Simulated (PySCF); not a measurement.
Compound: C4H10NSSi (doublet state).
SMILES with atom numbers: `[CH3:1][SiH:2]([CH3:3])[CH:4][C:5]([NH2:6])=[S:7]` (hydrogens: H8, H9, H10 on C1; H11 on Si2; H12, H13, H14 on C3; H15 on C4; H16, H17 on N6)

Computed, not measured: PySCF, UKS B3LYP, pcH-1 on C H N S Si, non-relativistic, mean-field spin-orbit, GIAO. Geometry: GFN2-xTB, one conformer, isolated molecule. The geometry wasn't refined by DFT: couplings that depend on bond lengths, twists or pyramidal angles can differ widely from those at the functional's own minimum.

Output of the driver script. Atoms in this output count from 0.

```
UKS, coarse grid
  cycle   1  E = -900.80330536  |g| = 4.39e-01
  cycle   2  E = -900.70541245  |g| = 5.93e-01
  cycle   3  E = -900.88753249  |g| = 1.96e-01
  cycle   4  E = -900.90653783  |g| = 7.32e-02
  cycle   5  E = -900.90973644  |g| = 1.51e-02
  cycle   6  E = -900.90992743  |g| = 1.02e-02
  cycle   7  E = -900.91000535  |g| = 5.89e-03
  cycle   8  E = -900.91003607  |g| = 3.14e-03
  cycle   9  E = -900.91004478  |g| = 8.72e-04
UKS, final grid
  cycle   1  E = -900.91002805  |g| = 1.43e-03
  cycle   2  E = -900.91002291  |g| = 3.38e-03
  cycle   3  E = -900.91002969  |g| = 2.48e-04
  cycle   4  E = -900.91002977  |g| = 1.94e-04
  cycle   5  E = -900.91002990  |g| = 9.17e-05
  cycle   6  E = -900.91002993  |g| = 2.87e-05
  cycle   7  E = -900.91002994  |g| = 2.55e-05
E = -900.91002994 Eh   <S^2> = 0.7695 (exact 0.7500)
g shifts (ppm)      1          2          3
  rmc          -176       -176       -176
  gc             -6         44         35
  oz_so         130       7055      67594
  total         -53       6924      67454
hyperfine (MHz)  atom isotope    a_iso     a_fc   dipolar eigenvalues
    0   13C      -0.26      -0.26     -0.43     -0.28      0.71
    1  29Si      26.85      26.85     -1.77     -0.16      1.92
    2   13C       9.56       9.56     -2.35     -1.76      4.11
    3   13C      48.75      48.75    -49.32    -48.37     97.69
    4   13C     -33.59     -33.59    -13.56      4.47      9.10
    5   14N      -1.46      -1.46     -1.13      0.42      0.72
    6   33S       9.99       9.99    -46.99    -46.13     93.12
    7    1H      -0.05      -0.05     -1.34     -1.26      2.60
    8    1H      -0.13      -0.13     -1.37     -1.30      2.67
    9    1H      -0.87      -0.87     -0.79     -0.76      1.55
   10    1H      20.67      20.67     -2.25     -1.01      3.26
   11    1H      -0.58      -0.58     -3.17     -0.14      3.31
   12    1H      -1.12      -1.12     -1.88     -1.03      2.91
   13    1H       3.02       3.02     -1.57     -0.91      2.48
   14    1H     -37.21     -37.21    -23.79     -0.90     24.69
   15    1H      -0.72      -0.72     -1.88     -1.51      3.39
   16    1H      -1.11      -1.11     -2.40     -2.03      4.43
```

Problem. The SCF converged. Which of these numbers needs a check, and why?

Solution. The largest g shift is +0.067, past the limit of 0.03 at which the run flags a species of elements up to argon. The orbital-Zeeman/spin–orbit term is second order, a sum of spin–orbit matrix elements over excitation energies, so it grows and becomes less reliable as an excited state comes close; a shift of this size calls for a check with another method. The contact and dipolar couplings don't rest on that expansion, but they belong to the state that the SCF found, and a close-lying state with the spin in another orbital would have other couplings; no stability test was run. The run left out the spin–orbit part of the hyperfine coupling.

Problem. Where is the spin in this solution (atoms counted from 1)?

Solution. The largest Mulliken spin populations are on C4 (+0.66), S7 (+0.52) and C5 (-0.15). The positive populations add up to 1.21 and the negative ones to -0.21, together 2S = 1. The angles at C4 add up to 360.0°, so it is planar; its axial dipolar tensor and the negative coupling of its proton fit spin in a p orbital normal to that plane. The unrestricted determinant has ⟨S²⟩ = 0.7695 (exact 0.7500), 2.6 % above the value of a pure doublet state. 

Problem. Average a_iso over equivalent nuclei, turn it into first-order splittings with g = 2.0023, and give the multiplets for abundant isotopes (0.05 mT or more).

Solution. 
```csv
nuclei (from 1),isotope,I,position,a_iso (MHz),|a| (mT),splits into
H15,1H,1/2,1 bond from C4,-37.2,1.33,1:1 doublet
H11,1H,1/2,2 bonds from C4,20.7,0.74,1:1 doublet
N6,14N,1,2 bonds from C4,-1.5,0.05,1:1:1 triplet
```

H16 and H17 aren't averaged: N6 is flat or nearly so (angle sum 357°), and its turn about the short N6–C5 bond (1.36 Å) is taken as slow. Main spin sites, with 60 % or more of the largest population: C4, S7; positions count bonds from the nearest.

Timing: the PySCF run behind this (17 atoms in its input) took 92 s (wall time) on one thread of Arm Neoverse V1, with a peak memory of 0.98 GiB. The host was shared with other jobs, which can slow a run.
